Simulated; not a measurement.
Species: Fm71+. Configuration: [Ar] 3d10 4s1 (the NIST ground configuration).

Method: Dirac Kohn-Sham, PBE, spin-unpolarised, spherical densities, point nucleus; computed with a radial shooting solver on a logarithmic mesh with Libxc functionals.

Energy parts (hartree):
| part | energy |
|---|---|
| total | -30120.2095 |
| kinetic | 40203.9439 |
| electron-nucleus | -74211.0585 |
| Hartree | 4256.0671 |
| exchange-correlation | -369.1620 |

Orbitals (lengths in bohr, moments of r in powers of bohr; <r^-3> diverges for s and p1/2):
1s1/2: occ. 2; eigenvalue (hartree) -5420.859; <r^2> 0.0002038; <1/r> 145.0; <r> 0.01196
2s1/2: occ. 2; eigenvalue (hartree) -1188.135; <r^2> 0.002948; <1/r> 37.46; <r> 0.04924
2p1/2: occ. 2; eigenvalue (hartree) -1155.005; <r^2> 0.001991; <1/r> 37.25; <r> 0.03937
2p3/2: occ. 4; eigenvalue (hartree) -938.4780; <r^2> 0.003134; <1/r> 25.19; <r> 0.05070; <r^-3> 48400
3s1/2: occ. 2; eigenvalue (hartree) -429.1374; <r^2> 0.01852; <1/r> 13.73; <r> 0.1267
3p1/2: occ. 2; eigenvalue (hartree) -414.7950; <r^2> 0.01643; <1/r> 13.59; <r> 0.1183
3p3/2: occ. 4; eigenvalue (hartree) -361.3986; <r^2> 0.02182; <1/r> 10.38; <r> 0.1370; <r^-3> 13180
3d3/2: occ. 4; eigenvalue (hartree) -340.7894; <r^2> 0.01603; <1/r> 10.25; <r> 0.1172; <r^-3> 2374
3d5/2: occ. 6; eigenvalue (hartree) -330.3188; <r^2> 0.01741; <1/r> 9.669; <r> 0.1226; <r^-3> 1736
4s1/2: occ. 1; eigenvalue (hartree) -214.8184; <r^2> 0.07046; <1/r> 6.661; <r> 0.2496

The highest occupied level is 4s1/2 at -5845.5 eV. The density falls to 0.001 e/bohr^3 at r = 0.61 bohr. For comparison, the ionisation energy in NIST's Atomic Spectra Database is 5860 eV (theoretical). In exact Kohn-Sham theory the highest level is minus the ionisation energy, but local and semilocal functionals leave it too shallow, through self-interaction and a potential that decays too fast; potentials with the right tail come closer.

Beside tabulated values, note that spin-unpolarised runs miss the spin-polarisation part of the exchange energy of open shells.

Timing: the calculation behind this needed 0.09 s on one thread (processor not recorded).
